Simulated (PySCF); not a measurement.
CH6FNOSi2, SMILES O1[Si@H](F)CN[SiH2]1. Atoms are numbered in the order given.

```xyz
12

F      0.7275    -2.0328    -0.8558
Si     0.3623    -1.0559     0.3902
C     -1.4425    -0.5046     0.2848
N     -1.3830     0.8984    -0.1277
Si     0.1530     1.7014    -0.1380
O      1.1452     0.3948     0.2268
H      0.7772    -1.7754     1.6137
H     -1.9536    -0.6462     1.2575
H     -1.9742    -1.1328    -0.4535
H     -2.2715     1.3439    -0.3222
H      0.5098     2.2942    -1.4568
H      0.3241     2.7542     0.9038
```

Geometry optimised at ωB97X-D3(BJ)/def2-SVP. The structure was generated by enumeration; whether it is a known compound was not checked. One conformer was computed; it need not be the lowest.

Computed with PBE/def2-TZVP in PySCF.

Atomic charges (e):

```tsv
atom	IAO	Löwdin	meta-Löwdin
F1	-0.52	[?]	-0.48
Si2	1.35	[?]	1.19
C3	-0.48	-0.42	-0.38
N4	-0.68	[?]	-0.58
Si5	1.08	0.10	0.91
O6	-0.85	[?]	-0.78
H7	-0.15	-0.04	-0.11
H8	0.14	0.13	0.11
H9	0.15	0.13	0.13
H10	0.27	[?]	0.23
H11	-0.15	-0.04	-0.12
H12	-0.16	-0.05	-0.13
```

Problem. Complete the blanks. (Estimate from the structure and the level; the computed values follow.)

Solution. 
- F1, Löwdin: 0.01
- Si2, Löwdin: 0.08
- N4, Löwdin: -0.10
- O6, Löwdin: 0.03
- H10, Löwdin: 0.16

Computed Mayer and Wiberg (Löwdin basis) orders of the bonds:
```csv
bond,Mayer,Wiberg
F1–Si2,1.15,1.72
Si2–C3,0.98,1.08
C3–N4,1.00,1.37
N4–Si5,1.17,1.42
Si2–O6,1.20,1.56
Si5–O6,1.11,1.48
Si2–H7,0.93,0.91
C3–H8,0.93,0.87
C3–H9,0.93,0.87
N4–H10,0.91,0.90
Si5–H11,0.91,0.94
Si5–H12,0.91,0.94
```
